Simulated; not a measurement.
Redistribution: C3H2F6 + C4H8O → C3H3F5O + C4H7F

Species: C3H2F6 `FC(F)C(F)(F)C(F)F`, singlet; C4H8O (cyclobutanol) `OC1CCC1`, singlet; C3H3F5O `OC(F)(C(F)F)C(F)F`, singlet; C4H7F `FC1CCC1`, singlet. The partners trade F for OH; both sit on C, so the bond types are kept.

Shapes, held fixed at every level: PBE0-D4/def2-TZVP. Flexible molecules stand in one conformer, not always the lowest. Programs: an electronic-structure code. The zero-point and thermal change to 298 K, harmonic and unscaled (PBE0-D4/def2-TZVP), is +0.4 kJ/mol.

Estimate ΔH(298 K) of this reaction.

The highest level, CCSD(T)/CBS estimate, gives ΔH(298 K) = -27.5 kJ/mol; the levels span -33.5 to -26.3. The column of differences is taken from that level and isn't an error. No measured value is set beside it here. The CBS estimate extrapolates MP2 from def2-TZVPP and def2-QZVPP and adds CCSD(T) − MP2 in the triple-zeta set, cores frozen.

```json
{"level": "HF/def2-TZVPP", "kind": "Hartree–Fock", "ΔH(298 K) (kJ/mol)": "-26.3", "less CCSD(T)/CBS estimate": "+1.2"}
{"level": "SPW92/def2-TZVPP", "kind": "LDA", "ΔH(298 K) (kJ/mol)": "-31.6", "less CCSD(T)/CBS estimate": "-4.1"}
{"level": "B2PLYP/def2-TZVPP", "kind": "double hybrid", "ΔH(298 K) (kJ/mol)": "-28.6", "less CCSD(T)/CBS estimate": "-1.1"}
{"level": "MP2/def2-TZVPP", "kind": "perturbation theory", "ΔH(298 K) (kJ/mol)": "-26.9", "less CCSD(T)/CBS estimate": "+0.6"}
{"level": "CCSD(T)/def2-SVP", "kind": "coupled cluster or CI", "ΔH(298 K) (kJ/mol)": "-33.5", "less CCSD(T)/CBS estimate": "-6.0"}
{"level": "CCSD/def2-SVP", "kind": "coupled cluster or CI", "ΔH(298 K) (kJ/mol)": "-33.2", "less CCSD(T)/CBS estimate": "-5.7"}
{"level": "CCSD(T)/def2-TZVPP", "kind": "coupled cluster or CI", "ΔH(298 K) (kJ/mol)": "-27.6", "less CCSD(T)/CBS estimate": "-0.1"}
{"level": "CCSD(T)/CBS estimate", "kind": "coupled cluster or CI", "ΔH(298 K) (kJ/mol)": "-27.5", "less CCSD(T)/CBS estimate": "0.0"}
```

Cost: 20 of the runs behind this (inputs of 11 to 13 atoms) took 1.1 s to 3.5 min of wall time each (median 16 s), on 2 to 5 threads of AMD EPYC 7R13 or Arm Neoverse V2 (where recorded), plus one NVIDIA H100 GPU for 10 of the runs. For example: CCSD(T)/def2-SVP single point (4 runs), 2 s to 3.5 min each on 2 to 5 threads, plus one NVIDIA H100 GPU for 2 of the runs; PBE0-D4/def2-TZVP vibrational analysis (4 runs), 67 s to 2.2 min each on 2 to 5 threads, plus one NVIDIA H100 GPU for 2 of the runs. Each time covers all that its run computed. Some hosts and some GPUs were shared with other jobs. The program was a development build.
